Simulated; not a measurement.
Born–Oppenheimer molecular dynamics of C$_{4}$H$_{10}$OSi (16 atoms, charge 0, multiplicity 1). It goes on from the last frame of an earlier run, with new velocities.

Computed with RKS BLYP/STO-3G.

```
ensemble        : NVT, Nosé–Hoover chain
time step       : 0.5 fs
steps asked     : 216
set temperature : 100 K
thermostat      : time constant 100 fs, chain length 3 (defaults)
seed            : 637522
```

First frame:

```xyz
16
Properties=species:S:1:pos:R:3
C 0.582 0.112 1.980
C 0.722 0.335 0.387
C 0.737 -1.072 -0.434
C -0.184 -0.697 -1.675
Si -0.750 0.883 -0.681
O -2.401 0.787 -0.137
H 1.237 -0.703 2.404
H -0.447 -0.161 2.332
H 0.808 1.110 2.449
H 1.607 0.954 0.184
H 0.261 -1.922 0.185
H 1.748 -1.472 -0.630
H 0.243 -0.517 -2.660
H -1.006 -1.419 -1.820
H -0.463 2.193 -1.189
H -2.514 1.806 0.022
```

**Question.** What does the run give?

**Answer.** All steps were run.

| Item | Value |
| --- | --- |
| steps done | 216 |
| time covered | 108 fs |
| mean temperature over the second half | 140 K |
| spread of the potential energy over the second half | 3.7 meV per atom |
| mean potential energy of the second half above the start | -11.5 meV per atom |

The conserved energy stayed within 0.11 meV per atom of its start (net change -0.082 meV per atom), so the integration is sound. The mean temperature of the second half is 40 % above the set value. A run of 0.11 ps of so small a system gives no equilibrium averages. Limits of this set-up: minimal basis.

**Question.** What happens to the structure?

**Answer.** The same pairs are bonded in the first frame and the last. Pairs count as bonded within 1.25 times the sum of covalent radii (0.12 Å more for H–H). This is one draw of velocities; another would differ in detail.

**Question.** How do temperature and energy run in time?

**Answer.** 
```tsv
time (fs)	T (K)	potential energy less start (eV)	conserved less start (meV/atom)
0	100	0.000	0.00
3.5	179	-0.143	-0.06
7	231	-0.239	-0.05
10.5	179	-0.146	-0.03
14	142	-0.080	-0.03
17.5	186	-0.163	-0.05
21	187	-0.168	-0.03
24.5	175	-0.150	-0.05
28	139	-0.090	-0.02
31.5	174	-0.158	-0.04
35	224	-0.255	-0.06
38.5	176	-0.175	-0.05
42	112	-0.063	-0.02
45.5	170	-0.176	-0.07
49	162	-0.168	-0.05
52.5	106	-0.071	-0.02
56	159	-0.175	-0.08
59.5	179	-0.219	-0.06
63	171	-0.213	-0.04
66.5	146	-0.175	-0.07
70	79	-0.059	-0.05
73.5	91	-0.084	-0.02
77	182	-0.255	-0.09
80.5	142	-0.190	-0.06
84	127	-0.168	-0.04
87.5	157	-0.228	-0.07
91	143	-0.209	-0.08
94.5	101	-0.136	-0.03
98	115	-0.167	-0.07
101.5	124	-0.187	-0.07
105	172	-0.278	-0.07
```

The run took 13 min on 1 thread of Arm Neoverse V1 (shared host), peak memory 0.1 GiB.
